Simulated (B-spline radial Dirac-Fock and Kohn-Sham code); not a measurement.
# Subshell cross sections of Fr⁺, photon energy 80 eV

System: francium as Fr⁺, [Xe] 4f14 5d10 6s2 6p6.

These are calculated numbers from a radial atomic solver; the model is the independent-particle Dirac-Slater model, thresholds from Dirac-Fock. The asymmetry parameter β is from the dipole term alone. Kinetic energies are from the vacuum level.

The last column is dσ/dΩ = σ/(4π) · [1 − (β/2) P₂(cos θ)] at θ = 90° from the beam of unpolarised light.

```tsv
subshell	electrons	binding (eV)	kinetic (eV)	σ (kb)	β	dσ/dΩ (kb/sr)
5d3/2	4	73.45	6.55	14400	0.26	1230
5d5/2	6	68.45	11.55	14300	0.51	1280
6s	2	40.74	39.26	59.9	-0.45	4.23
6p1/2	2	24.82	55.18	255	1.48	27.8
6p3/2	4	19.83	60.17	228	0.36	19.8
```

Branching ratios of the spin-orbit partners (statistical value in brackets): 5d 0.99 (1.50), 6p 0.89 (2.00).

At such low photon energies correlation between channels can change these cross sections by tens of per cent.
